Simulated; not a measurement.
Molecular dynamics of C2H6FNOSi

The input (input.yaml):

```yaml
crystal:
  periodic: [false, false, false]
  atoms:
    - { symbol: C, position_ang: [-0.956967, -0.555072, -0.48961] }
    - { symbol: C, position_ang: [-0.068491, 0.01532, 0.6191] }
    - { symbol: "N", position_ang: [0.821454, -0.892825, 1.312966] }
    - { symbol: O, position_ang: [-0.036427, 1.347201, 0.823089] }
    - { symbol: Si, position_ang: [0.875516, 1.998997, -0.821052] }
    - { symbol: F, position_ang: [-0.310758, 1.572583, -1.966998] }
    - { symbol: H, position_ang: [-2.019953, -0.525919, -0.172471] }
    - { symbol: H, position_ang: [-0.572634, -1.554806, -0.77125] }
    - { symbol: H, position_ang: [-0.876599, 0.158199, -1.372757] }
    - { symbol: H, position_ang: [0.409041, -1.843941, 1.415026] }
    - { symbol: H, position_ang: [1.284869, -0.497876, 2.152307] }
    - { symbol: H, position_ang: [1.768417, 0.757643, -1.071542] }
magnetization:
  spin_polarized: true
basis:
  gaussian: { orbitals: STO-3G }
hamiltonian:
  xc: pbe
md:
  timestep: 0.5
  n_steps: 110
  ensemble: nvt_langevin
  temperature: 700.0
  initial_velocities: maxwell_boltzmann
  seed: 32464
  friction: 0.001
  temperature_schedule:
    - { n_steps: 27, end_temperature: 700.0 }
    - { n_steps: 82, end_temperature: 1400.0 }
```

Launched with:

```bash
$ dft run input.yaml --threads 1 --pin off --max-ram 2048MiB --backend cpu --events-out ev --progress --plain --runs-dir out
```

It goes on from the last frame of an earlier run, with new velocities.

Output, in part (one step line in 4, the closing report, with atoms numbered from 0):

```
md step     0: t =     0.00 fs  T =   641.7 K (target 700.0 K)  F+E_penalty+E_count = -16084.02228207 eV  E_kin = 0.995302 eV  (38 SCF iters)
md step     4: t =     2.00 fs  T =   531.7 K (target 700.0 K)  F+E_penalty+E_count = -16083.82301024 eV  E_kin = 0.824663 eV  (32 SCF iters)
md step     8: t =     4.00 fs  T =   465.9 K (target 700.0 K)  F+E_penalty+E_count = -16083.72052748 eV  E_kin = 0.722657 eV  (32 SCF iters)
md step    12: t =     6.00 fs  T =   412.7 K (target 700.0 K)  F+E_penalty+E_count = -16083.62128329 eV  E_kin = 0.640097 eV  (32 SCF iters)
md step    16: t =     8.00 fs  T =   322.5 K (target 700.0 K)  F+E_penalty+E_count = -16083.49963537 eV  E_kin = 0.500285 eV  (27 SCF iters)
md step    20: t =    10.00 fs  T =   450.2 K (target 700.0 K)  F+E_penalty+E_count = -16083.71020135 eV  E_kin = 0.698267 eV  (32 SCF iters)
md step    24: t =    12.00 fs  T =   376.8 K (target 700.0 K)  F+E_penalty+E_count = -16083.57700866 eV  E_kin = 0.584471 eV  (32 SCF iters)
md step    28: t =    14.00 fs  T =   412.0 K (target 704.3 K)  F+E_penalty+E_count = -16083.64213566 eV  E_kin = 0.639105 eV  (31 SCF iters)
md step    32: t =    16.00 fs  T =   388.2 K (target 738.4 K)  F+E_penalty+E_count = -16083.57480926 eV  E_kin = 0.602110 eV  (31 SCF iters)
md step    36: t =    18.00 fs  T =   313.6 K (target 772.6 K)  F+E_penalty+E_count = -16083.47661152 eV  E_kin = 0.486489 eV  (32 SCF iters)
md step    40: t =    20.00 fs  T =   388.4 K (target 806.7 K)  F+E_penalty+E_count = -16083.59225339 eV  E_kin = 0.602529 eV  (33 SCF iters)
md step    44: t =    22.00 fs  T =   327.5 K (target 840.9 K)  F+E_penalty+E_count = -16083.51372381 eV  E_kin = 0.508037 eV  (31 SCF iters)
md step    48: t =    24.00 fs  T =   418.2 K (target 875.0 K)  F+E_penalty+E_count = -16083.66031418 eV  E_kin = 0.648615 eV  (31 SCF iters)
md step    52: t =    26.00 fs  T =   329.5 K (target 909.1 K)  F+E_penalty+E_count = -16083.56003804 eV  E_kin = 0.511102 eV  (31 SCF iters)
md step    56: t =    28.00 fs  T =   366.9 K (target 943.3 K)  F+E_penalty+E_count = -16083.58779962 eV  E_kin = 0.569151 eV  (30 SCF iters)
md step    60: t =    30.00 fs  T =   419.6 K (target 977.4 K)  F+E_penalty+E_count = -16083.67694241 eV  E_kin = 0.650903 eV  (31 SCF iters)
md step    64: t =    32.00 fs  T =   402.4 K (target 1011.6 K)  F+E_penalty+E_count = -16083.65719042 eV  E_kin = 0.624175 eV  (31 SCF iters)
md step    68: t =    34.00 fs  T =   505.6 K (target 1045.7 K)  F+E_penalty+E_count = -16083.78192601 eV  E_kin = 0.784275 eV  (30 SCF iters)
md step    72: t =    36.00 fs  T =   480.1 K (target 1079.9 K)  F+E_penalty+E_count = -16083.68928756 eV  E_kin = 0.744690 eV  (31 SCF iters)
md step    76: t =    38.00 fs  T =   470.8 K (target 1114.0 K)  F+E_penalty+E_count = -16083.69303556 eV  E_kin = 0.730203 eV  (32 SCF iters)
md step    80: t =    40.00 fs  T =   475.9 K (target 1148.2 K)  F+E_penalty+E_count = -16083.72976517 eV  E_kin = 0.738201 eV  (55 SCF iters)
md step    84: t =    42.00 fs  T =   449.4 K (target 1182.3 K)  F+E_penalty+E_count = -16083.67795824 eV  E_kin = 0.697028 eV  (32 SCF iters)
md step    88: t =    44.00 fs  T =   463.0 K (target 1216.5 K)  F+E_penalty+E_count = -16083.66972748 eV  E_kin = 0.718121 eV  (32 SCF iters)
md step    92: t =    46.00 fs  T =   534.3 K (target 1250.6 K)  F+E_penalty+E_count = -16083.75444063 eV  E_kin = 0.828722 eV  (33 SCF iters)
md step    96: t =    48.00 fs  T =   581.1 K (target 1284.8 K)  F+E_penalty+E_count = -16083.80013946 eV  E_kin = 0.901401 eV  (33 SCF iters)
md step   100: t =    50.00 fs  T =   560.7 K (target 1318.9 K)  F+E_penalty+E_count = -16083.78672677 eV  E_kin = 0.869649 eV  (31 SCF iters)
md step   104: t =    52.00 fs  T =   575.1 K (target 1353.0 K)  F+E_penalty+E_count = -16083.83569217 eV  E_kin = 0.892109 eV  (31 SCF iters)
md step   108: t =    54.00 fs  T =   500.1 K (target 1387.2 K)  F+E_penalty+E_count = -16083.70967267 eV  E_kin = 0.775668 eV  (30 SCF iters)
md step   110: t =    55.00 fs  T =   485.1 K (target 1400.0 K)  F+E_penalty+E_count = -16083.68504167 eV  E_kin = 0.752446 eV  (28 SCF iters)
Total energy: -16083.68506602 eV, -591.0645242631 hartree
Atom 0 at    -0.769260    -0.516025    -0.774562 Å, force    -0.517637     1.213194     0.339927 eV/Å
Atom 1 at     0.029131    -0.090999     0.488160 Å, force    -1.678432    -3.282512    -2.702588 eV/Å
Atom 2 at     0.512123    -1.023789     1.387735 Å, force    -0.890067    -0.204229    -1.013673 eV/Å
Atom 3 at     0.142707     1.141615     0.742502 Å, force     0.581606     3.971494     1.983022 eV/Å
Atom 4 at     0.947464     2.058476    -0.688238 Å, force     0.518880     0.317161    -0.670034 eV/Å
Atom 5 at    -0.469317     1.832443    -1.666861 Å, force     0.387906     0.058709    -0.328602 eV/Å
Atom 6 at    -1.843243    -0.443323    -0.523382 Å, force    -0.262219     0.050216     0.341229 eV/Å
Atom 7 at    -0.627910    -1.561678    -1.047574 Å, force     0.630757    -0.415571    -0.600615 eV/Å
Atom 8 at    -0.665059     0.483673    -1.510808 Å, force     0.186163    -1.494275     0.699276 eV/Å
Atom 9 at     0.420859    -2.024669     1.183437 Å, force     0.154670    -0.898403     0.096449 eV/Å
Atom 10 at     1.093434    -0.663306     2.126296 Å, force     1.296267     0.211317     1.701815 eV/Å
Atom 11 at     1.665868     0.767633    -1.163696 Å, force    -0.407893     0.472899     0.153793 eV/Å
Dipole moment:     0.036133    -0.639714     0.452103 e Å
```

The run went to its last step. The schedule's set-point averaged 1174 K over the second half and the system 483 K, so it lags behind the ramp. A run of 0.055 ps of so small a system gives no equilibrium averages. Limits of this set-up: minimal basis.

The same pairs are bonded in the first frame and the last. Pairs count as bonded within 1.25 times the sum of covalent radii (0.12 Å more for H–H).

Last frame:

```xyz
12
Properties=species:S:1:pos:R:3
C -0.769 -0.516 -0.775
C 0.029 -0.091 0.488
N 0.512 -1.024 1.388
O 0.143 1.142 0.743
Si 0.948 2.058 -0.688
F -0.469 1.832 -1.667
H -1.843 -0.443 -0.523
H -0.628 -1.562 -1.048
H -0.665 0.484 -1.511
H 0.421 -2.025 1.183
H 1.093 -0.663 2.126
H 1.666 0.768 -1.164
```

Run time: 8.5 min on 1 CPU thread of a shared host.
